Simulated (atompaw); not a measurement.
Which change was made? (Po, PAW (atompaw))

atompaw 4.2.0.5 input, output lines left out:

```
Po 84
GGA-PBE scalarrelativistic loggrid 2001 logderivrange -5 5 251
6 6 5 4 0 0
6 1 3.5
0 0 0
c
c
c
c
c
v
c
c
c
c
v
c
c
v
c
2
2.30 1.70 1.65 1.70
y
-0.65
n
y
-0.35
n
y
-1.6
n
custom polynom vanderbiltortho besselshape
3 -0.5 troulliermartins
2.30
1.95
2.30
2.30
2.30
2.30
```

Cutoffs, loose and tight: the cutoffs (Ry, on a coarse ladder) from which the occupation-weighted sum of valence levels, in a spherical-Bessel basis at the reference potential, stays within 10 and 1 mRy of its value at 400 Ry. They see the waves, projectors and local potential, not the compensation charge or the core.

The base gives: outcome: generated; cutoff, loose: 30 Ry; cutoff, tight: 50 Ry; bound ghosts: s, p.

**Question.** After one change the result is: outcome: generated; cutoff, loose: 30 Ry; cutoff, tight: 50 Ry; bound ghosts: p, s. Which change was it?
A. local potential bessel scheme, radius 1.65 bohr
B. all radii scaled by about 0.96 (s 2.20, p 2.20, d 2.20 bohr); local potential troulliermartins scheme with l = 3 at -0.5 Ry, radius 1.58 bohr; augmentation besselshape compensation charge, radius 1.62 bohr; PAW radius 2.20 bohr; waves and projectors: custom polynom vanderbiltortho; core correction smooth core density matched at 1.62 bohr
C. local potential troulliermartins scheme with l = 3 at -0.5 Ry, radius 2.20 bohr

**Answer.** C. The others give: all radii scaled by about 0.96 (s 2.20, p 2.20, d 2.20 bohr); local potential troulliermartins scheme with l = 3 at -0.5 Ry, radius 1.58 bohr; augmentation besselshape compensation charge, radius 1.62 bohr; PAW radius 2.20 bohr; waves and projectors: custom polynom vanderbiltortho; core correction smooth core density matched at 1.62 bohr → outcome: generated; cutoff, loose: 35 Ry; cutoff, tight: 50 Ry; bound ghosts: p, s | local potential bessel scheme, radius 1.65 bohr → outcome: failed: atompaw: The overlap operator has at least one negative eigenvalue!.

Time and hardware: 4 timed runs behind this (1 unconverged or failed) lasted 7.3 to 8.1 s of wall time each, on one thread (processor not recorded).
